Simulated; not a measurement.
# Errors in the atomisation enthalpy at 298 K

6 molecules; the atomisation enthalpy at 298 K in kJ/mol, computed less measured. Shapes, held fixed at every level: PBE0-D4/def2-TZVP. Flexible molecules stand in one conformer, not always the lowest. Thermal terms are harmonic and unscaled (PBE0-D4/def2-TZVP); the spin-orbit lowering of the free atoms is taken from their spectra. Programs: an electronic-structure code. Measured values: Active Thermochemical Tables, CRC Handbook of Chemistry and Physics.

Levels: A = HF/def2-SVP; B = CCSD(T)/def2-SVP; C = CCSD(T)/def2-TZVPP.

```tsv
molecule	from tabulated heats	A	B	C
CHBr2F (dibromofluoromethane)	1417	-548	-126	-55
C3H4N2 (imidazole)	3835	-1240	-213	-137
C3H6 (propene)	3438	-826	-136	-81
C3H7Br (2-bromopropane)	3888	-973	-173	-90
C4H9NO (isobutyramide)	5834	-1623	-276	-161
C6H10 (SMILES CC1CC=CC1)	6467	-1564	-235	-150
```

Problem. Sum up the errors.

Solution. 
```json
{"level": "HF/def2-SVP", "kind": "Hartree–Fock", "mean error": "-1129.0", "mean absolute error": "1129.0", "worst case": "C4H9NO"}
{"level": "CCSD(T)/def2-SVP", "kind": "coupled cluster or CI", "mean error": "-193.2", "mean absolute error": "193.2", "worst case": "C4H9NO"}
{"level": "CCSD(T)/def2-TZVPP", "kind": "coupled cluster or CI", "mean error": "-112.3", "mean absolute error": "112.3", "worst case": "C4H9NO"}
```

On this set CCSD(T)/def2-TZVPP has the smallest mean absolute error and HF/def2-SVP the largest. HF/def2-SVP is too low in 6 of 6; CCSD(T)/def2-SVP is too low in 6 of 6; CCSD(T)/def2-TZVPP is too low in 6 of 6. The heats of C3H7Br (2-bromopropane) come from older tables and can be uncertain by 10 kJ/mol or more. Heats of the atoms come from ATcT where it has them. The levels differ in basis as well as in method. The tabulated value of C6H10 is in doubt (older tables, estimates, or at odds with other calculations) and kept here. Over the 5 molecules whose values aren't doubted the mean absolute errors are A 1042.0; B 184.8; C 104.8. For HF/def2-SVP and CCSD(T)/def2-SVP and CCSD(T)/def2-TZVPP the error tends to grow with the atomisation enthalpy. Hartree–Fock lacks correlation and underbinds. Correlated wave functions converge slowly with the basis. Relativity is left out for Br. Outer-core shells of Br are correlated, in sets that cover them unevenly. The set is small.

Wall-clock times with 5 to 16 atoms in the input: CCSD(T)/def2-SVP single point (6 runs), 0.85 to 7.5 s each on 2 to 4 threads, plus one NVIDIA H100 GPU for 2 of the runs; CCSD(T)/def2-TZVPP single point (6 runs), 5.5 s to 3.1 min each on 2 to 4 threads, plus one NVIDIA H100 GPU for 2 of the runs; PBE0-D4/def2-TZVP vibrational analysis (6 runs), 38 s to 2.5 min each on 2 to 4 threads, plus one NVIDIA H100 GPU for 2 of the runs. They ran on 2 to 4 threads of various AMD EPYC, Arm Neoverse and Intel Xeon processors (where recorded), plus one NVIDIA H100 GPU for 6 of the runs. Each time covers all that its run computed. Some hosts and some GPUs were shared with other jobs. The program was a development build.
